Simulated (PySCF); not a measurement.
CH₃FMg (SMILES [CH3][Mg][F]), singlet, at a GFN2-xTB geometry (such geometries of metal compounds can be far from the true shape).

PySCF was given this input:
```python
from pyscf import gto, scf, dft, solvent

mol = gto.Mole()
mol.atom = '''
    Mg    0.465873    0.322742   -0.190490
    F    -0.947601    0.926816   -0.963226
    C     0.343908   -1.265897    1.143155
    H     0.248589   -2.183606    0.572098
    H    -0.566449   -1.100739    1.710473
    H     1.192337   -1.334516    1.813409
'''
mol.basis = 'def2-svp'
mol.charge = 0
mol.spin = 0
mol.verbose = 4
mol.build()

mf = dft.RKS(mol)
mf.xc = 'pbe'
mf = mf.PCM()
mf.with_solvent.method = 'IEF-PCM'
mf.with_solvent.eps = 46.826
mf.with_solvent.vdw_scale = 1.4
mf.kernel()
```

Task: What does this run give for the total energy, nuclear repulsion energy, HOMO-LUMO gap, number of basis functions?

Result: 
```
Property                           Result
-------------------------  --------------
total energy               -339.426002 Ha
nuclear repulsion energy       80.9528 Eh
HOMO-LUMO gap                     3.85 eV
number of basis functions              61
```
